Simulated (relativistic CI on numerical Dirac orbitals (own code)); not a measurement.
# Line list: Electric-dipole lines, Md72+

Method of calculation: Dirac-Coulomb-Breit CI, orbitals from a KLI potential per configuration, QED by a radiative potential, unscaled Slater integrals (own radial code, finite nucleus).

Configurations in the expansion (outside the closed core [Ar]): 3d¹⁰4s, 3d¹⁰4p, 3d¹⁰4d, 3d¹⁰4f, 3d¹⁰5s, 3d¹⁰5p, 3d¹⁰5d, 3d¹⁰5f, 3d¹⁰5g, 3d⁹4s², 3d¹⁰6s, 3d¹⁰6p, 3d⁹4s4p, 3d¹⁰6d, 3d¹⁰6f, 3d¹⁰7s, 3d⁹4s4d, 3d⁹4s4f, 3d¹⁰8s, 3d⁹4s5s, 3d⁹4s5p, 3d⁹4s5d, 3d⁹4s5f. Double excitations out of closed p, d and f shells are left out; levels of such configurations are missing from the list, as are those of other unlisted configurations, and high levels can miss mixing partners.

```tsv
λ vac (nm)	Lower	Upper	A (s⁻¹)	E lower (eV)	E upper (eV)
0.25299	3d¹⁰4s ²S1/2 [1]	3d⁹4s4f ²P°3/2 [120]	1.02e+15	0.00	4900.73
0.25327	3d¹⁰4s ²S1/2 [1]	3d⁹4s4f ²P°1/2 [117]	1.57e+15	0.00	4895.39
0.25344	3d¹⁰4s ²S1/2 [1]	3d⁹4s4f ²P°3/2 [115]	5.40e+14	0.00	4892.05
0.26699	3d¹⁰4s ²S1/2 [1]	3d⁹4s4f ²P°1/2 [106]	1.17e+15	0.00	4643.71
0.26704	3d¹⁰4s ²S1/2 [1]	3d⁹4s4f ²P°3/2 [105]	1.19e+15	0.00	4642.87
0.41396	3d¹⁰4d ²D3/2 [4]	3d¹⁰6f ²F°5/2 [33]	4.30e+13	958.75	3953.82
0.42750	3d¹⁰4d ²D5/2 [5]	3d¹⁰6f ²F°7/2 [38]	4.47e+13	1064.43	3964.62
0.56382	3d¹⁰4p ²P°3/2 [3]	3d¹⁰5d ²D5/2 [12]	3.70e+13	714.08	2913.09
0.59961	3d¹⁰4d ²D3/2 [4]	3d¹⁰5f ²F°5/2 [13]	6.93e+13	958.75	3026.49
0.62609	3d¹⁰4d ²D5/2 [5]	3d¹⁰5f ²F°7/2 [14]	7.53e+13	1064.43	3044.71
0.69233	3d¹⁰4f ²F°5/2 [6]	3d¹⁰5g ²G7/2 [15]	1.30e+14	1316.69	3107.50
0.70198	3d¹⁰4f ²F°7/2 [7]	3d¹⁰5g ²G9/2 [16]	1.32e+14	1349.60	3115.81
0.72426	3d⁹4s4p ⁴F°9/2 [32]	3d⁹4s5s ⁴D7/2 [124]	3.26e+13	3953.74	5665.61
0.73579	3d¹⁰4p ²P°3/2 [3]	3d¹⁰5s ²S1/2 [8]	4.91e+13	714.08	2399.14
1.0785	3d¹⁰5p ²P°3/2 [10]	3d¹⁰6d ²D5/2 [31]	9.60e+12	2742.42	3891.98
1.1345	3d¹⁰5d ²D3/2 [11]	3d¹⁰6f ²F°5/2 [33]	1.64e+13	2860.95	3953.82
1.1791	3d¹⁰5d ²D5/2 [12]	3d¹⁰6f ²F°7/2 [38]	1.84e+13	2913.09	3964.62
1.4366	3d¹⁰5p ²P°3/2 [10]	3d¹⁰6s ²S1/2 [23]	1.81e+13	2742.42	3605.46
1.5517	3d⁹4s4p ⁴D°5/2 [18]	3d⁹4s4d ⁴D5/2 [44]	7.03e+12	3412.81	4211.82
1.5563	3d⁹4s4p ⁴D°5/2 [18]	3d⁹4s4d ²G7/2 [43]	5.85e+12	3412.81	4209.45
1.5624	3d⁹4s4p ⁴F°3/2 [25]	3d⁹4s4d ⁴G5/2 [69]	8.31e+12	3705.35	4498.93
1.5645	3d⁹4s4p ²F°5/2 [20]	3d⁹4s4d ²F7/2 [48]	5.79e+12	3427.18	4219.67
1.5730	3d⁹4s4p ²F°5/2 [26]	3d⁹4s4d ²G7/2 [72]	1.01e+13	3718.31	4506.50
1.5747	3d⁹4s4p ²F°7/2 [19]	3d⁹4s4d ²G9/2 [46]	1.01e+13	3425.89	4213.25
1.5807	3d¹⁰4p ²P°1/2 [2]	3d¹⁰4d ²D3/2 [4]	1.02e+13	174.40	958.75
1.7038	3d⁹4s² ²D5/2 [17]	3d⁹4s4p ²D°5/2 [41]	1.18e+13	3262.09	3989.78
1.7056	3d⁹4s² ²D3/2 [22]	3d⁹4s4p ²D°3/2 [56]	1.19e+13	3554.22	4281.16
1.7119	3d⁹4s² ²D5/2 [17]	3d⁹4s4p ²P°3/2 [40]	1.18e+13	3262.09	3986.32
1.7134	3d⁹4s² ²D3/2 [22]	3d⁹4s4p ²F°5/2 [55]	1.17e+13	3554.22	4277.85
1.7154	3d⁹4s² ²D5/2 [17]	3d⁹4s4p ²F°7/2 [39]	1.17e+13	3262.09	3984.86
1.7363	3d¹⁰4s ²S1/2 [1]	3d¹⁰4p ²P°3/2 [3]	8.03e+12	0.00	714.08
3.2961	3d¹⁰5p ²P°1/2 [9]	3d¹⁰5d ²D3/2 [11]	3.18e+12	2484.80	2860.95
3.4638	3d¹⁰4d ²D3/2 [4]	3d¹⁰4f ²F°5/2 [6]	8.92e+11	958.75	1316.69
3.4747	3d⁹4s4p ⁴F°9/2 [32]	3d⁹4s4d ⁴G11/2 [58]	1.27e+12	3953.74	4310.56
3.5389	3d¹⁰4p ²P°3/2 [3]	3d¹⁰4d ²D5/2 [5]	1.22e+12	714.08	1064.43
3.6117	3d¹⁰5s ²S1/2 [8]	3d¹⁰5p ²P°3/2 [10]	2.44e+12	2399.14	2742.42
4.3477	3d¹⁰4d ²D5/2 [5]	3d¹⁰4f ²F°7/2 [7]	4.87e+11	1064.43	1349.60
5.9297	3d¹⁰6p ²P°1/2 [24]	3d¹⁰6d ²D3/2 [30]	1.22e+12	3653.32	3862.42
6.5000	3d¹⁰6s ²S1/2 [23]	3d¹⁰6p ²P°3/2 [29]	9.21e+11	3605.46	3796.20
7.2646	3d¹⁰5p ²P°3/2 [10]	3d¹⁰5d ²D5/2 [12]	3.99e+11	2742.42	2913.09
7.4900	3d¹⁰5d ²D3/2 [11]	3d¹⁰5f ²F°5/2 [13]	3.13e+11	2860.95	3026.49
9.4196	3d¹⁰5d ²D5/2 [12]	3d¹⁰5f ²F°7/2 [14]	1.70e+11	2913.09	3044.71
12.944	3d¹⁰6p ²P°3/2 [29]	3d¹⁰6d ²D5/2 [31]	1.58e+11	3796.20	3891.98
13.564	3d¹⁰6d ²D3/2 [30]	3d¹⁰6f ²F°5/2 [33]	1.28e+11	3862.42	3953.82
17.068	3d¹⁰6d ²D5/2 [31]	3d¹⁰6f ²F°7/2 [38]	6.94e+10	3891.98	3964.62
```

Terms are leading LS components. Brackets give the number of a level in order of energy, since labels repeat. The list gives strong lines, with weight on those to low levels, without lines whose two gauges differ by over a factor of 2.5, among the lowest 143 of 227 levels, so that lines to higher ones, which can be the strongest, are missing. Levels whose partners in the same complex of configurations lie outside the list can be far off, and so can their lines. Rates are taken at the computed energies, electric ones in the length gauge.

At this charge energies of transitions that change n are usually good to better than 1 %, and those within a shell (Δn = 0) to a few per cent.

LS names give the leading component of a level, which can be under half, so a name can repeat, a term be missing and a line seem to break the LS rules.

The calculation behind this needed 1 s of wall time on one thread of Intel Xeon 6975P-C (Granite Rapids). The host was shared, so the time is rough.
